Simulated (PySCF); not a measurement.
Ga2(mu-F)2(H)4 (F₂Ga₂H₄), SMILES [GaH2][F].[GaH2][F] (of the two monomers; the molecule is their bridged dimer), neutral, multiplicity 1. Atoms are numbered in the order given.

```xyz
8

Ga     0.0000     0.0000     1.5097
Ga     0.0000     0.0000    -1.5097
F      0.0000    -1.2413     0.0000
H      1.4386     0.0000     2.1032
H     -1.4386     0.0000     2.1032
F      0.0000     1.2413     0.0000
H      1.4386     0.0000    -2.1032
H     -1.4386     0.0000    -2.1032
```
Charge 0, spin multiplicity 1.

Geometry: B3LYP-D3(BJ)/def2-SVP. The isomer is the one that the SMILES or the coordinates give; other isomers of the formula were not compared.

Two levels are set side by side: PBE/pcSseg-1 (PySCF) and PBE0/pcSseg-1 (PySCF). GIAO shifts against CFCl3 (¹⁹F), TMS (¹H) at the same level; non-relativistic, no solvent, atoms listed together averaged. Differences are taken from unrounded values.

| quantity | PBE0 |
|---|---|
| δ(¹⁹F) of F3, F6 (ppm) | -190.9 |
| δ(¹H) of H4, H5, H7, H8 (ppm) | 5.42 |

Question: What does PBE give, and how far is it from PBE0? (An estimate is asked for; the answer gives what the named calculation found.)

Answer: 
```csv
quantity,PBE,PBE minus PBE0
"δ(¹⁹F) of F3, F6 (ppm)",-200.4,-9.5
"δ(¹H) of H4, H5, H7, H8 (ppm)",5.73,0.31
```

Rough cost on one machine, each run with all the roots and properties that it gave: PBE0 against PBE within a factor of 2.
